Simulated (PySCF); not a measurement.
H5ClFNSi2 (SMILES F[SiH2]N[SiH2]Cl), singlet, geometry from GFN2-xTB, atoms displaced at random by about 0.03 Å a coordinate.

Here is a job for PySCF.
```python
from pyscf import gto, scf

mol = gto.M(
    atom='''
Si   -1.499600   -0.234212    0.500668
F    -2.986580    0.285474    0.106612
N    -0.463472    0.533622   -0.585336
Si    1.261124    0.434727   -0.916545
Cl    1.979446   -0.675319    0.649839
H    -1.303926    0.275433    1.802836
H    -1.545981   -1.736959    0.330035
H    -0.944269    1.120130   -1.287169
H     1.831234    1.819755   -0.765123
H     1.548544   -0.269290   -2.096503
''',
    basis='sto-3g',
    charge=0,
    spin=0,
    verbose=4,
)

mf = scf.RHF(mol)
mf.kernel()
g = mf.nuc_grad_method()
grad = g.kernel()
```

**Question.** What HOMO-LUMO gap does HF/STO-3G, gradient run with PySCF give?

**Answer.** 18.08 eV

**Question.** What is the computed dipole moment (HF/STO-3G, gradient)?

**Answer.** 2.76 D

**Question.** Give the HOMO energy at the level HF/STO-3G, gradient.

**Answer.** -8.31 eV

**Question.** What is the computed number of basis functions (HF/STO-3G, gradient)?

**Answer.** 42

**Question.** Predict the Mulliken (on the basis functions themselves) charges in atom order from HF/STO-3G, gradient.

**Answer.** Si1 1.02, F2 -0.34, N3 -0.74, Si4 0.95, Cl5 -0.42, H6 -0.17, H7 -0.17, H8 0.14, H9 -0.13, H10 -0.14
